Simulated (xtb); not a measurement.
The xtb input:
```
$ xtb mol.xyz --gfn 2 --chrg -1 --opt vtight --json

# file mol.xyz
3

F     -0.02006227    -0.03126404    -1.10136536
H     -0.00608460    -0.02059591     0.00116412
F     -0.02829129    -0.02758575     1.11644655
```

### Question
What does this run give for the HOMO-LUMO gap, total energy at the end of the optimisation?

### Answer

HOMO-LUMO gap: 17.44 eV
total energy at the end of the optimisation: -10.203272 Ha
